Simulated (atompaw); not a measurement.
# Cutoff test, Tb, PAW (atompaw)

atompaw 4.2.0.5 input, output lines left out:

```
Tb 65
LDA-PW loggrid 2001 logderivrange -4 5 226
6 6 5 4 0 0
6 0 1
6 1 0
5 2 0
4 3 9
0 0 0
c
c
c
c
c
v
c
c
c
v
v
c
c
v
v
3
3.00 2.30 2.35 1.75
y
-0.3
n
n
y
3
n
y
-0.45
n
custom polynom vanderbiltortho besselshape
4 0.5 troulliermartins
3.00
3.00
2.55
3.00
3.00
3.00
0.85
0.85
```

The pseudo-atom Hamiltonian at the reference potential is diagonalised in spherical Bessel functions j_l(qr) that vanish at 20 bohr, with q² up to the cutoff. All-electron valence levels (Ry): 6s -0.6183, 5p -2.2282, 6p -0.4088, 5d -0.5713, 4f -0.9678.

Task: How do the lowest levels (Ry) of each channel move with the cutoff, and are there ghosts?

Result:

```csv
cutoff (Ry),s #1,s #2,p #1,p #2,d #1,d #2,f #1,Σ f·Δε (mRy)
8,-3.7605,-0.6181,-2.1997,-0.4086,-0.5680,-0.1585,-0.0828,8133.1
15,-3.7664,-0.6183,-2.2274,-0.4088,-0.5710,-0.1588,-0.0833,7961.7
25,-3.7668,-0.6183,-2.2281,-0.4088,-0.5713,-0.1590,-0.0834,7956.2
35,-3.7668,-0.6183,-2.2282,-0.4088,-0.5713,-0.1590,-0.0834,7956.1
50,-3.7668,-0.6183,-2.2282,-0.4088,-0.5713,-0.1590,-0.0835,7955.8
70,-3.7668,-0.6183,-2.2282,-0.4088,-0.5713,-0.1590,-0.0838,7952.5
100,-3.7668,-0.6183,-2.2282,-0.4088,-0.5713,-0.1590,-0.4462,4691.0
140,-3.7668,-0.6183,-2.2282,-0.4088,-0.5713,-0.1590,-0.9290,345.8
180,-3.7668,-0.6183,-2.2282,-0.4088,-0.5713,-0.1590,-0.9564,99.6
260,-3.7668,-0.6183,-2.2282,-0.4088,-0.5713,-0.1590,-0.9658,15.0
400,-3.7668,-0.6183,-2.2282,-0.4088,-0.5713,-0.1590,-0.9675,0.0
```

Result: ghost state, extra bound levels that the all-electron valence spectrum of the same l lacks: s at -51.2 eV (a true bound ghost makes a file unfit for plane-wave use); 10 mRy is reached at 300 Ry and 1 mRy at over 300 Ry.

Cost: the atompaw run behind this took 0.98 s of wall time on one thread (processor not recorded).
